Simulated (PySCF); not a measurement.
Isomers of C9H12N2, one GFN2-xTB conformer each. Single-point energies are computed at PBE0/pcSseg-1 (PySCF, gas phase, no added dispersion term), electronic only.

Problem. Rank them by PBE0/pcSseg-1 energy, lowest first (kJ/mol).
A. `[CH:1]#[C:2][c:3]1[cH:4][c:5]([CH2:6][CH2:7][CH3:8])[n:9][n:10]1[CH3:11]` with C4–C5–C6–C7 -75°, C5–C6–C7–C8 -67°
B. `[CH2:1]=[CH:2][c:3]1[cH:4][cH:5][n:6][n:7][c:8]1[CH:9]([CH3:10])[CH3:11]` with C1–C2–C3–C4 -38°, N7–C8–C9–C10 -77°
C. `[CH3:1][CH2:2][CH2:3][CH2:4][n:5]1[cH:6][cH:7][cH:8][c:9]1[C:10]#[N:11]` with C1–C2–C3–C4 177°, C2–C3–C4–N5 62°, C3–C4–N5–C6 76°
D. `[CH3:1][c:2]1[cH:3][cH:4][n:5][n:6][c:7]1[CH:8]1[CH2:9][CH2:10][CH2:11]1` with N6–C7–C8–C9 101°, C7–C8–C9–C10 -130°, C8–C9–C10–C11 10°, C9–C10–C11–C8 -10°, C7–C8–C11–C10 128°

Solution. C (0.0), D (112.2), B (112.2), A (163.8).

As drawn, the lowest has a C≡N group, which the highest lacks; the highest has a C≡C bond and an N–N linkage, which the lowest lacks. Neighbours about 10 kJ/mol apart or less (Cc1ccnnc1C1CCC1 and C=Cc1ccnnc1C(C)C) can change places with a better method, another conformer or zero-point energy. GFN2-xTB itself gives, in the same order: 0.0, 43.4, 95.2, 102.4. Both levels put the same isomer lowest; measured from each level's own lowest isomer, the values differ by up to 68.8 kJ/mol (Cc1ccnnc1C1CCC1: 43.4 against 112.2).

Problem. Which frontier levels, dipoles and rotational constants go with these structures?

Solution. 
```tsv
SMILES	HOMO (eV, PBE0/pcSseg-1)	LUMO (eV)	dipole (D)	A, B, C (MHz)
CCCCn1cccc1C#N	-6.74	-0.66	4.41	1455, 860.6, 671.9
Cc1ccnnc1C1CCC1	-6.38	-1.09	4.32	2066, 872.1, 663.0
C=Cc1ccnnc1C(C)C	-6.47	-1.69	4.13	1378, 1059, 689.3
C#Cc1cc(CCC)nn1C	-6.72	-0.61	1.47	2264, 637.6, 566.1
```

Time and hardware: 4 timed runs behind this (PBE0/pcSseg-1 NMR shielding; inputs of 23 atoms) took 54 s to 3.4 min of wall time each, on one thread of Arm Neoverse V2 (where recorded). Some hosts were shared with other jobs, which can slow a run.
